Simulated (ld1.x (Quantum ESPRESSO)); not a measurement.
# Building the RRKJ potential for Pb (LDA (PZ), scalar-relativistic).

Pb (Z = 82), norm-conserving RRKJ (Kleinman–Bylander form), made with ld1.x (Quantum ESPRESSO) 7.5 (LDA (PZ), scalar-relativistic). Core [Xe] 4f14 5d10, reference 6s2 6p0.5 (charge +1.5). Waves: 6s (bound): rc 1.75 bohr; 6p (bound): rc 1.85 bohr; 6d channel at 0.35 Ry: rc 2.05 bohr. Local part: all-electron potential smoothed inside 1.35 bohr (lloc = -1). Core correction: none. rho0 = 0.02.

All-electron outer shells of the reference configuration (LDA (PZ), scalar-relativistic, ld1.x):

```
shell  level (eV)  outermost node (bohr)  outermost maximum (bohr)
   6s      -23.64                   1.01                      1.93
   6p      -13.74                   1.18                      2.44
```

(1) Does this generation succeed?

## Answers

(1) No. ld1.x (Quantum ESPRESSO) 7.5 stopped with "compute_chi: n is too large": the Bessel-function wave could not be built (negative determinant in compute_phi), and the routine for χ then failed on it.

Timing: the run behind this lasted 0.1 s of wall time on one thread (processor not recorded).
